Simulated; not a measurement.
## Nudged elastic band run: BCl2FH3N

input.yaml

```yaml
crystal:
  periodic: [false, false, false]
  atoms:
    - { symbol: B, position_ang: [-0.026328, -0.284934, -0.254535] }
    - { symbol: F, position_ang: [0.045891, -0.328482, 1.102217] }
    - { symbol: Cl, position_ang: [1.500458, -0.314778, -1.171317] }
    - { symbol: "N", position_ang: [-1.273767, -0.226379, -0.890039] }
    - { symbol: H, position_ang: [-2.149173, -0.192133, -0.367249] }
    - { symbol: H, position_ang: [-1.376815, -0.17673, -1.902] }
    - { symbol: Cl, position_ang: [-0.048048, 2.959934, 1.802189] }
    - { symbol: H, position_ang: [0.140884, 1.677802, 1.897333] }
basis:
  gaussian: { orbitals: def2-SVP }
hamiltonian:
  xc: revpbe
neb:
  order_check: false
  images: 3
  f_tol: 0.05
  max_iterations: 60
  climbing: false
  final_atoms:
    - { symbol: B, position_ang: [-0.01208289, 0.62390057, -0.57682402] }
    - { symbol: F, position_ang: [-0.0632424, -0.10296104, 2.41958334] }
    - { symbol: Cl, position_ang: [1.51510083, -0.16936611, -1.0005557] }
    - { symbol: "N", position_ang: [-1.25070789, 0.08132845, -0.92777558] }
    - { symbol: H, position_ang: [-1.33708945, -0.82473775, -1.38830358] }
    - { symbol: H, position_ang: [-2.13529893, 0.52271108, -0.67723608] }
    - { symbol: Cl, position_ang: [0.03841991, 2.21526674, 0.27972868] }
    - { symbol: H, position_ang: [0.05800282, 0.76815805, 2.08798194] }
  initial_path:
    images:
      - { positions_ang: [[-0.026328, -0.284934, -0.254535], [0.045891, -0.328482, 1.102217], [1.500458, -0.314778, -1.171317], [-1.273767, -0.226379, -0.890039], [-2.149173, -0.192133, -0.367249], [-1.376815, -0.17673, -1.902], [-0.048048, 2.959934, 1.802189], [0.140884, 1.677802, 1.897333]] }
      - { positions_ang: [[-0.01319087, -0.14290528, -0.11854737], [0.01615518, -0.13424491, 1.3942464], [1.559342, -0.17507585, -1.03507515], [-1.30489948, -0.12750146, -0.82897818], [-2.07771353, -0.51638568, -0.50615643], [-1.47815077, 0.29384247, -1.66492722], [0.02227321, 2.51499285, 1.21321045], [0.08928626, 1.40157787, 1.7628265]] }
      - { positions_ang: [[-5.374e-05, -0.00087657, 0.01744027], [-0.01358065, 0.05999217, 1.6862758], [1.61822601, -0.03537369, -0.8988333], [-1.33603195, -0.02862392, -0.76791736], [-2.00625407, -0.84063837, -0.64506387], [-1.57948654, 0.76441494, -1.42785445], [0.09259442, 2.07005171, 0.62423191], [0.03768852, 1.12535373, 1.62831999]] }
      - { positions_ang: [[-0.00606831, 0.311512, -0.27969188], [-0.03841152, -0.02148443, 2.05292957], [1.56666342, -0.1023699, -0.9496945], [-1.29336992, 0.02635226, -0.84784647], [-1.67167176, -0.83268806, -1.01668372], [-1.85739274, 0.64356301, -1.05254526], [0.06550717, 2.14265922, 0.45198029], [0.04784567, 0.94675589, 1.85815097]] }
      - { positions_ang: [[-0.01208289, 0.62390057, -0.57682402], [-0.0632424, -0.10296104, 2.41958334], [1.51510083, -0.16936611, -1.0005557], [-1.25070789, 0.08132845, -0.92777558], [-1.33708945, -0.82473775, -1.38830358], [-2.13529893, 0.52271108, -0.67723608], [0.03841991, 2.21526674, 0.27972868], [0.05800282, 0.76815805, 2.08798194]] }
```

Run as:

```bash
$ dft run input.yaml --threads 2 --pin off --max-ram 3072MiB --backend cpu --events-out ev --progress --plain --runs-dir out
```

Output, in part (warnings, iteration lines, the closing report on the highest movable image, with atoms numbered from 0):

```
NEB end point (image 0): max|allowed force component| = 8.462e-3 eV/Å (the criterion of neb.relax_end_points is 1.000e-2)
NEB end point (image 4): max|allowed force component| = 2.005e-2 eV/Å (the criterion of neb.relax_end_points is 1.000e-2)
NEB iter   1: max|band force component| = 9.590e0 eV/Å  barrier→ = 3.6192 eV  barrier← = 3.0125 eV  Δτ_max = 0.1988 Å  (141 SCF iters)
NEB iter   2: max|band force component| = 2.042e0 eV/Å  barrier→ = 2.0132 eV  barrier← = 1.4065 eV  Δτ_max = 0.1938 Å  (98 SCF iters)
NEB iter   3: max|band force component| = 1.601e0 eV/Å  barrier→ = 1.7114 eV  barrier← = 1.1047 eV  Δτ_max = 0.1179 Å  (92 SCF iters)
NEB iter   4: max|band force component| = 1.168e0 eV/Å  barrier→ = 1.7152 eV  barrier← = 1.1085 eV  Δτ_max = 0.0748 Å  (86 SCF iters)
NEB iter   5: max|band force component| = 5.896e-1 eV/Å  barrier→ = 1.6711 eV  barrier← = 1.0644 eV  Δτ_max = 0.0956 Å  (86 SCF iters)
NEB iter   6: max|band force component| = 1.076e0 eV/Å  barrier→ = 1.5574 eV  barrier← = 0.9507 eV  Δτ_max = 0.0406 Å  (94 SCF iters)
NEB iter   7: max|band force component| = 9.952e-1 eV/Å  barrier→ = 1.4564 eV  barrier← = 0.8497 eV  Δτ_max = 0.0486 Å  (86 SCF iters)
NEB iter   8: max|band force component| = 5.511e-1 eV/Å  barrier→ = 1.3496 eV  barrier← = 0.7429 eV  Δτ_max = 0.0966 Å  (86 SCF iters)
NEB iter   9: max|band force component| = 5.938e-1 eV/Å  barrier→ = 1.2543 eV  barrier← = 0.6476 eV  Δτ_max = 0.0484 Å  (86 SCF iters)
NEB iter  10: max|band force component| = 3.682e-1 eV/Å  barrier→ = 1.1918 eV  barrier← = 0.5851 eV  Δτ_max = 0.0486 Å  (84 SCF iters)
NEB iter  11: max|band force component| = 2.149e-1 eV/Å  barrier→ = 1.1561 eV  barrier← = 0.5495 eV  Δτ_max = 0.0492 Å  (84 SCF iters)
NEB iter  12: max|band force component| = 3.146e-1 eV/Å  barrier→ = 1.1478 eV  barrier← = 0.5411 eV  Δτ_max = 0.0243 Å  (86 SCF iters)
NEB iter  13: max|band force component| = 1.675e-1 eV/Å  barrier→ = 1.1539 eV  barrier← = 0.5472 eV  Δτ_max = 0.0125 Å  (85 SCF iters)
NEB iter  14: max|band force component| = 4.980e-2 eV/Å  barrier→ = 1.1506 eV  barrier← = 0.5439 eV  Δτ_max = 0.0000 Å  (175 SCF iters)
Total energy: -29962.69721656 eV, -1101.1088132628 hartree
Atom 0 at     0.002923     0.467816    -0.292113 Å, force     0.019490     0.583996    -0.275242 eV/Å
Atom 1 at    -0.011404    -0.123226     1.735591 Å, force    -0.035244     0.319613     0.545340 eV/Å
Atom 2 at     1.583812    -0.219150    -0.729456 Å, force    -0.046126    -0.142093     0.059159 eV/Å
Atom 3 at    -1.249903     0.049745    -0.777294 Å, force    -0.000032     0.056198    -0.065713 eV/Å
Atom 4 at    -1.573848    -0.912799    -0.867876 Å, force     0.265225    -0.017451    -0.238475 eV/Å
Atom 5 at    -1.953308     0.751332    -0.992833 Å, force    -0.254354     0.019061     0.260723 eV/Å
Atom 6 at     0.029765     2.249511     0.377586 Å, force     0.044239    -0.214159    -0.475954 eV/Å
Atom 7 at    -0.014936     0.851071     1.762993 Å, force     0.006802    -0.605164     0.190161 eV/Å
Dipole moment:    -0.516168    -0.043821    -0.080704 e Å
```

It converged. No image climbed, so the highest image needn't sit at the top of the path. So few images can step over the top or miss a turn of the path. The orbitals stay closed-shell, which can raise the energy where a bond breaks towards radicals; this wasn't checked here.

Final band (atoms are numbered from 1 in the order of the input):

| image | path coordinate (Å) | energy (eV) | B1–F2 (Å) | Cl7–H8 (Å) | B1–Cl7 (Å) |
| --- | --- | --- | --- | --- | --- |
| 0 | 0.00 | 0.00 | 1.36 | 1.30 | 3.84 |
| 1 | 1.12 | 0.14 | 1.36 | 1.30 | 3.24 |
| 2 | 2.25 | 1.11 | 1.41 | 1.33 | 2.59 |
| 3 | 3.37 | 1.15 | 2.11 | 1.97 | 1.90 |
| 4 | 4.49 | 0.61 | 3.08 | 2.32 | 1.81 |

Time of the run: 28 s on 2 threads of AMD EPYC 9R45 96-Core Processor (Zen 5), with other jobs on the host, peak memory 0.15 GiB.
